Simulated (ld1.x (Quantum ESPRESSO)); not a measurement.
Building the TM potential for lead (LDA (PZ), non-relativistic).

* Element: Pb
* Generator: ld1.x (Quantum ESPRESSO) 7.5
* Type: norm-conserving Troullier–Martins (Kleinman–Bylander form)
* Functional: LDA (PZ)
* Relativity: non-relativistic
* Frozen core: [Xe] 4f14
* Valence charge: 14
* Reference configuration: 5d10 6s2 6p2
* Partial waves: 6s (bound): rc 1.80 bohr; 6p (bound): rc 2.30 bohr; 5d (bound): rc 1.95 bohr
* Local potential: the d channel
* Core correction: a·sin(br)/r model core, default radius (core density twice the valence density)

Calculated quality:

```
Cutoffs needed      : 50 Ry and 90 Ry (the cutoffs (Ry, on a coarse ladder) from which the occupation-weighted sum of valence levels, in a spherical-Bessel basis at the reference potential, stays within 10 and 1 mRy of its value at 400 Ry)
Ghost test          : ghost states, extra bound levels that the all-electron valence spectrum of the same l lacks: s at -90.2 eV, p at -29.6 eV; a true bound ghost makes a file unfit for plane-wave use (spherical-Bessel basis up to 400 Ry, 20 bohr box)
Configuration tests : 1 of 9 tests not solved or not reliable; not counted: 5d9 6s2 6p3 (solver errors, printed error -31.9 eV)
```

Generation and tests took about 1.8 s on one core of a shared server CPU.
